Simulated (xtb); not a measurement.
xtb input (GFN2-xTB):

```bash
xtb mol.xyz --gfn 2 --ohess tight --chrg 1 --uhf 0
```
mol.xyz:
```
3

N      1.43755462    -0.02378306    -0.01146130
P     -0.02212571    -0.00010080    -0.02551297
H     -1.43388962    -0.03065217     0.01787726
```

End of the output:

```
    mode    ω/cm⁻¹     T·S(HO)/kcal·mol⁻¹    T·S(FR)/kcal·mol⁻¹   T·S(vib)
   ------------------------------------------------------------------------
   ------------------------------------------------------------------------

   temp. (K)  partition function   enthalpy   heat capacity  entropy
                                   cal/mol     cal/K/mol   cal/K/mol   J/K/mol
 298.15  VIB   1.10                  183.425      2.000      0.811
         ROT   292.                  592.502      1.987     13.265
         INT   322.                  775.927      3.987     14.077
         TR   0.302E+27             1481.254      4.968     37.386
         TOT                        2257.1809     8.9554    51.4621   215.3176
Note: The following floating-point exceptions are signalling: IEEE_DENORMAL
normal termination of xtb

       T/K    H(0)-H(T)+PV         H(T)/Eh          T*S/Eh         G(T)/Eh
   ------------------------------------------------------------------------
    298.15    0.359705E-02    0.151310E-01    0.244513E-01   -0.932030E-02
   ------------------------------------------------------------------------

         :::::::::::::::::::::::::::::::::::::::::::::::::::::
         ::                  THERMODYNAMIC                  ::
         :::::::::::::::::::::::::::::::::::::::::::::::::::::
         :: total free energy          -5.385608943984 Eh   ::
         ::.................................................::
         :: total energy               -5.376288640175 Eh   ::
         :: zero point energy           0.011533971201 Eh   ::
         :: G(RRHO) w/o ZPVE           -0.020854275010 Eh   ::
         :: G(RRHO) contrib.           -0.009320303809 Eh   ::
         :::::::::::::::::::::::::::::::::::::::::::::::::::::

optimized geometry written to: xtbopt.xyz

           -------------------------------------------------
          | TOTAL ENERGY               -5.376288640175 Eh   |
          | TOTAL ENTHALPY             -5.361157622279 Eh   |
          | TOTAL FREE ENERGY          -5.385608943984 Eh   |
          | GRADIENT NORM               0.000134249805 Eh/α |
          | HOMO-LUMO GAP               4.070675321794 eV   |
           -------------------------------------------------

------------------------------------------------------------------------
------------------------------------------------------------------------
 total:
 SCF:
 ANC optimizer:
 analytical hessian:
```
